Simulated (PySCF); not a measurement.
TeEt2, C₄H₁₀Te.
SMILES: `CC[Te]CC`

The closed-shell ground state was solved at several levels (PySCF, density fitting, gas phase). Geometry: PBE0-D3(BJ)/def2-SVP, one conformer, isolated molecule. Atoms past krypton carry effective core potentials; spin–orbit coupling is left out.

| level | basis functions | total energy (Eh) | HOMO (eV) | LUMO (eV) | gap (eV) | dipole (D) |
| --- | --- | --- | --- | --- | --- | --- |
| KT2/pcSseg-1 (def2-TZVP on Te) | 168 | -430.7637 | -4.62 | -1.48 | 3.14 | 1.46 |
| PBE0/pcSseg-1 (def2-TZVP on Te) | 168 | -426.2538 | -5.60 | -0.50 | 5.10 | 1.48 |

Problem. What might CAM-B3LYP/def2-SVPD (195 basis functions) give for the same quantities?

Solution. Total energy -426.2362 Eh, HOMO -6.80 eV, LUMO 0.26 eV, gap 7.06 eV, dipole 1.50 D.

Problem. Over all these levels, which gives the widest orbital gap and which the narrowest?

Solution. CAM-B3LYP/def2-SVPD (range-separated hybrid) has the widest, 7.06 eV, and KT2/pcSseg-1 (def2-TZVP on Te) (GGA) the narrowest, 3.14 eV. Functional and basis both differ between the two, so the spread mixes both effects.

Problem. How far do the dipole and the HOMO energy spread over the levels?

Solution. The dipole runs from 1.46 to 1.50 D (mean 1.48 D) and the HOMO from -6.80 to -4.62 eV.

Wall-clock times with 15 atoms in the input: KT2/pcSseg-1 Te:def2-TZVP NMR shielding, 45 s; PBE0/pcSseg-1 Te:def2-TZVP NMR shielding, 50 s; TDDFT CAM-B3LYP/def2-SVPD, 2 min. They ran on one thread of Arm Neoverse N1. This isn't a like-for-like benchmark. The hosts were shared, so the times are rough.
